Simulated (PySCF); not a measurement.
Orbital gap (eV) of eight silicon and germanium compounds: PBE beside HF, computed with PySCF for isolated molecules in the bases named; differences from unrounded values. The eight are the first of their class met in an unordered collection, after screening for sound electronic states; none was chosen by its value. Each molecule has one DFT geometry for both levels.

```json
[
 {"molecule": "Se(SeH)(OSiH3) (H4OSe2Si), SMILES [SeH][Se]O[SiH3]", "basis": "def2-TZVP", "HF": "11.60", "PBE": "3.31", "difference": "-8.29"},
 {"molecule": "C2H10O2Si2, SMILES C[C@H](O)[SiH2]O[SiH3]", "basis": "def2-TZVP", "HF": "13.68", "PBE": "4.76", "difference": "-8.92"},
 {"molecule": "C₃H₆OSi, SMILES C#C[Si@@H](C)O", "basis": "def2-TZVP", "HF": "13.87", "PBE": "5.58", "difference": "-8.29"},
 {"molecule": "ClFH5NSi2, SMILES N[Si@@H](Cl)[SiH2]F", "basis": "def2-TZVP", "HF": "13.60", "PBE": "5.14", "difference": "-8.46"},
 {"molecule": "C2H7ClFNSi, SMILES CC[Si@](N)(F)Cl", "basis": "def2-TZVP", "HF": "15.01", "PBE": "6.33", "difference": "-8.68"},
 {"molecule": "C2H10OSi3, SMILES C([Si@H]([SiH3])C[SiH3])=O", "basis": "def2-TZVP", "HF": "12.53", "PBE": "2.77", "difference": "-9.76"},
 {"molecule": "C3H12Si3, SMILES [SiH3][SiH2][SiH]1CCC1", "basis": "def2-TZVP", "HF": "12.85", "PBE": "5.35", "difference": "-7.50"},
 {"molecule": "C2H8N2Si2, SMILES N[Si@@H]1C=N[C@H]1[SiH3]", "basis": "def2-TZVP", "HF": "12.87", "PBE": "3.51", "difference": "-9.36"}
]
```

PBE lies below HF in 8 and above it in 0 of the eight; the mean signed difference is -8.66 and the largest -9.76 eV.
